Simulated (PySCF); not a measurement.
All values below come from PBE-D3(BJ)/def2-TZVP // r2SCAN-D4/def2-TZVP (PySCF). Gas-phase values, no solvent. One relaxed conformer stands for a flexible species; it need not be the lowest. 

Reference species (SMILES): `[SiH3][C@H](O)C` (Si–C–O–H torsion 178°) (neutral, multiplicity 1).

```
Quantity                   Value
----------------------  --------
HOMO                    -6.36 eV
S1 oscillator strength     0.007
LUMO                    -0.24 eV
HOMO–LUMO gap            6.11 eV
```

Changed species: `OCC[SiH3]` (H–O–C–C torsion -62°, O–C–C–Si torsion -49°).

### Question
Predict the effect on the HOMO, S1 oscillator strength, LUMO and HOMO–LUMO gap.

### Answer
the HOMO falls by 0.05 eV, to -6.41 eV; the S1 oscillator strength stays essentially unchanged; the LUMO hardly moves; the HOMO–LUMO gap increases by 0.06 eV, to 6.17 eV.
